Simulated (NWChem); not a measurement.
|  | SMILES | formula | geometry optimised at |
|---|---|---|---|
| A | [Si](C)C | C2H6Si, singlet | B3LYP/6-31G* (spherical d) |
| B | [Ba]([SH])[F] | BaHSF | PBE0/def2-SVP |
| C | [Ca] | Ca | none |
| D | [OH][Cd][OH] | CdH2O2 | PBE0/def2-SVP |

Rank by static isotropic polarisability, lowest first, as NWChem gives it at B3LYP/def2-SVPD; def2 core potentials past Kr. Flexible species stand in one conformer each, which need not be the lowest.

D (39.3 bohr³), A (60.8 bohr³), B (68.1 bohr³), C (148.8 bohr³)
